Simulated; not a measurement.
Cost and result for the atomization energy of `CC(C)[NH][GaH][F]` (15 atoms, 14 bonds).

```xyz
15

C    -0.369    1.148   -1.352
C    -0.536   -0.088   -0.480
C     0.555   -1.102   -0.758
N    -0.558    0.267    0.925
Ga    0.485   -0.260    2.299
F    -0.005    0.581    3.770
H    -0.421    0.891   -2.413
H     0.596    1.623   -1.155
H    -1.154    1.881   -1.146
H    -1.497   -0.556   -0.744
H     1.540   -0.683   -0.528
H     0.420   -2.009   -0.163
H     0.553   -1.390   -1.811
H    -1.256    0.961    1.149
H     1.649   -1.265    2.405
```

Charge 0, multiplicity 1. Correlated methods include outer-core shells of Ga, which these sets cover unevenly. Scalar relativity is left out up to krypton. Geometry: relaxed with PBE0-D4/def2-TZVP. It is one conformer, not always the lowest. Program: an electronic-structure code. All runs use 2 threads of an AMD EPYC 7R13 on a shared host and a share of an NVIDIA H100 80 GB. Times are those of one run each, without the atoms' runs, and a repeat can differ threefold. Electronic energies, without spin–orbit coupling; frozen cores. CCSD(T)/CBS adds CCSD(T) − MP2 in def2-TZVPP to the MP2 limit, and its time is that of the two runs behind it. T1 = 0.013. With those shells the extrapolation isn't a true limit. B3LYP takes the VWN-RPA correlation (the form of Gaussian; ORCA's B3LYP/G).

CCSD(T)/CBS is a level of theory with its own doubt, some kJ/mol a heavy atom from the limit and from the frozen cores, so smaller differences don't rank the functionals.

```json
{"level": "ωB97M-V/def2-TZVPP (with forces)", "functions": "329", "wall time": "8 s"}
{"level": "PBE-D4/def2-TZVPP (with forces)", "functions": "329", "wall time": "8.5 s"}
{"level": "ωB97X-V/def2-TZVPP", "functions": "329", "wall time": "9.5 s"}
{"level": "MP2/def2-QZVPP", "functions": "644", "wall time": "9.5 s"}
{"level": "B2PLYP/def2-TZVPP", "functions": "329", "wall time": "11 s"}
{"level": "r2SCAN-D4/def2-TZVPP (with forces)", "functions": "329", "wall time": "11 s"}
{"level": "PBE0-D4/def2-TZVPP", "functions": "329", "wall time": "12 s"}
{"level": "CCSD(T)/def2-TZVPP", "functions": "329", "wall time": "14 s"}
{"level": "B3LYP-D4/def2-TZVPP (with forces)", "functions": "329", "wall time": "15 s"}
{"level": "CCSD(T)/CBS(def2)", "functions": "–", "wall time": "23 s"}
```

What atomization energy does each give, and how far from CCSD(T)/CBS? (Best estimate.)

Computed: 
| level | atomization (kcal/mol) | difference from CCSD(T)/CBS | per bond |
| --- | --- | --- | --- |
| ωB97M-V/def2-TZVPP (with forces) | 1324.7 | -1.5 | -0.1 |
| PBE-D4/def2-TZVPP (with forces) | 1345.9 | 19.7 | 1.4 |
| ωB97X-V/def2-TZVPP | 1327.7 | 1.5 | 0.1 |
| MP2/def2-QZVPP | 1332.6 | 6.4 | 0.5 |
| B2PLYP/def2-TZVPP | 1310.0 | -16.2 | -1.2 |
| r2SCAN-D4/def2-TZVPP (with forces) | 1324.7 | -1.5 | -0.1 |
| PBE0-D4/def2-TZVPP | 1325.1 | -1.1 | -0.1 |
| CCSD(T)/def2-TZVPP | 1296.3 | -29.9 | -2.1 |
| B3LYP-D4/def2-TZVPP (with forces) | 1321.2 | -5.0 | -0.4 |
| CCSD(T)/CBS(def2) | 1326.2 | 0.0 | 0.0 |

In def2-TZVPP, CCSD(T) changes the Hartree–Fock value by +329.8 kcal/mol (the triples alone add +18.0 kcal/mol) and MP2 changes it by +348.3 kcal/mol; breaking electron pairs costs correlation energy, which Hartree–Fock lacks. From PBE to PBE0 (25 % exact exchange), in def2-TZVPP and without D4, the atomization energy moves by −19.7 kcal/mol: exact exchange takes away binding that semilocal exchange gives to molecules. The D4 term adds +12.3 kcal/mol with B3LYP and +6.5 kcal/mol with PBE0; it sums over pairs of atoms, weighted by their polarisabilities, and B3LYP, whose exchange is more repulsive, gets the larger term.
